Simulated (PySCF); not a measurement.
Here is a job for PySCF.
```python
from pyscf import gto, scf, dft

mol = gto.Mole()
mol.atom = '''
    N    -0.00000000   -0.00000000   -0.12795737
    H     0.00000000    0.00000000    0.89570158
'''
mol.basis = '6-31g'
mol.spin = 2
mol.verbose = 4
mol.build()

mf = dft.UKS(mol)
mf.xc = 'camb3lyp'
mf.kernel()
mf.analyze()
```

What does this run give for the number of basis functions, HOMO energy, dipole moment, total energy, nuclear repulsion energy?


```yaml
number_of_basis_functions: 11
HOMO energy: -10.86 eV
dipole_moment: 1.82 D
total_energy: -55.1791 Eh
nuclear_repulsion_energy: 3.6186 Eh
```

These values belong to the state on which the SCF converged, which isn't shown to be the lowest.
